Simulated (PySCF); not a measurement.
Compound: C₄H₁₀O₃S.
Z-matrix (Å and degrees, PBE0-D3(BJ)/def2-SVP geometry), rows numbered from 1:
```
C 
C   1  1.5225
C   2  1.5277  1  111.71
C   2  1.5233  1  112.46  3   126.55
S   2  1.8221  1  107.95  3  -114.65
O   5  1.4576  2  109.57  1    50.05
O   5  1.4479  2  108.86  1  -175.03
O   5  1.6331  2  101.94  1   -62.12
H   1  1.1006  2  109.04  3   -63.14
H   1  1.0989  2  111.13  3    56.43
H   1  1.0996  2  111.24  3   177.97
H   3  1.1004  2  108.95  1    63.24
H   3  1.0991  2  111.00  1  -177.27
H   3  1.0996  2  111.16  1   -56.25
H   4  1.1007  2  108.95  1   -63.36
H   4  1.0992  2  111.30  1    56.16
H   4  1.0987  2  110.96  1   177.12
H   8  0.9695  5  106.23  2   111.79
```

Level: CAM-B3LYP/def2-SVPD in PySCF, non-relativistic, on one gas-phase PBE0-D3(BJ)/def2-SVP geometry that isn't relaxed in the solvent. The solvent is an IEF-PCM continuum (Bondi radii, 1.10 Å for H, scaled by 1.2), and excitations are vertical TDDFT with non-equilibrium linear response and a frozen core. Only the electrostatic response of the medium enters.

Gas-phase singlets (H = HOMO, L = LUMO):

```csv
state,E (eV),λ (nm),f,leading configurations
S1,7.952,156,0.028,"H→L 52%, H-1→L 32%"
S2,8.123,153,0.044,"H-1→L 53%, H→L 34%"
S3,8.499,146,0.001,"H-2→L 51%, H→L+6 16%"
S4,8.638,144,0.006,"H→L+6 25%, H-2→L 19%"
S5,8.746,142,0.005,"H-1→L+6 38%, H-1→L+2 16%"
```

Give the list for benzene (ε = 2.271), n² = 2.25.

```
state  E (eV)  λ (nm)      f    leading configurations  change by rank (eV)
   S1   8.105     153  0.069        H→L 62%, H-1→L 23%               +0.153
   S2   8.267     150  0.052        H-1→L 61%, H→L 26%               +0.144
   S3   8.606     144  0.012      H→L+5 32%, H-2→L 13%               +0.107
   S4   8.703     142  0.008                 H-2→L 51%               +0.065
   S5   8.815     141  0.010  H-1→L+5 33%, H-1→L+2 15%               +0.069
```

Give the list for chloroform (ε = 4.711), n² = 2.09.

```tsv
state	E (eV)	λ (nm)	f	leading configurations	change by rank (eV)
S1	8.177	152	0.085	H→L 67%, H-1→L 19%	+0.225
S2	8.341	149	0.046	H-1→L 65%, H→L 22%	+0.218
S3	8.634	144	0.018	H→L+5 38%, H→L+1 13%	+0.135
S4	8.756	142	0.005	H-2→L 61%, H-1→L+5 8%	+0.118
S5	8.853	140	0.009	H-1→L+5 34%, H-1→L+2 10%	+0.107
```

The ground-state energy changes by -0.316 eV from gas to chloroform. By how much does the total energy of gas-phase S1 change?

E(S1) = E(S0) + excitation energy, so it changes by -0.316 + 0.225 = -0.091 eV: it is lowered less than the ground state, which is what a blue shift means. This is the vertical state, with the slow part of the continuum still set for S0.

How do the frontier levels move from gas to chloroform?

```json
{"orbital": "LUMO+2", "gas (eV)": "1.74", "solvent (eV)": "1.73", "change (eV)": "-0.01", "Löwdin shares, gas": "S5 40 %, O6 8 %, O7 8 %, O8 5 %", "Löwdin shares, solvent": "S5 42 %, O7 8 %, H9 7 %, O6 7 %"}
{"orbital": "LUMO+1", "gas (eV)": "1.29", "solvent (eV)": "1.60", "change (eV)": "+0.31", "Löwdin shares, gas": "S5 13 %, H12 13 %, H9 10 %, H15 10 %", "Löwdin shares, solvent": "S5 26 %, C3 10 %, H12 9 %, O8 7 %"}
{"orbital": "LUMO", "gas (eV)": "0.61", "solvent (eV)": "0.83", "change (eV)": "+0.22", "Löwdin shares, gas": "S5 27 %, O8 20 %, H18 14 %, O6 6 %", "Löwdin shares, solvent": "S5 30 %, O8 17 %, H18 10 %, O6 8 %"}
{"orbital": "HOMO", "gas (eV)": "-10.30", "solvent (eV)": "-10.31", "change (eV)": "-0.01", "Löwdin shares, gas": "O7 29 %, O6 21 %, C2 14 %, S5 12 %", "Löwdin shares, solvent": "O7 22 %, O6 21 %, C2 16 %, S5 13 %"}
{"orbital": "HOMO-1", "gas (eV)": "-10.50", "solvent (eV)": "-10.66", "change (eV)": "-0.16", "Löwdin shares, gas": "O6 46 %, O7 34 %, S5 6 %, O8 4 %", "Löwdin shares, solvent": "O6 46 %, O7 35 %, O8 6 %, S5 5 %"}
{"orbital": "HOMO-2", "gas (eV)": "-10.97", "solvent (eV)": "-11.12", "change (eV)": "-0.15", "Löwdin shares, gas": "O7 44 %, O6 34 %, S5 8 %, O8 6 %", "Löwdin shares, solvent": "O7 44 %, O6 31 %, S5 8 %, O8 7 %"}
{"orbital": "HOMO-3", "gas (eV)": "-11.44", "solvent (eV)": "-11.43", "change (eV)": "+0.01", "Löwdin shares, gas": "O8 31 %, O6 27 %, O7 20 %, S5 8 %", "Löwdin shares, solvent": "O8 18 %, C3 16 %, C4 9 %, C1 9 %"}
```

The HOMO–LUMO gap goes from 10.91 to 11.14 eV. Rows go by rank; for HOMO-3 and LUMO+1 the atom shares or the degeneracy differ between the runs, so the row needn't follow one orbital.

Run times: 3 timed runs behind this (TDDFT CAM-B3LYP/def2-SVPD; inputs of 18 atoms) took 1.7 to 7 min of wall time each, on one thread (processor not recorded).
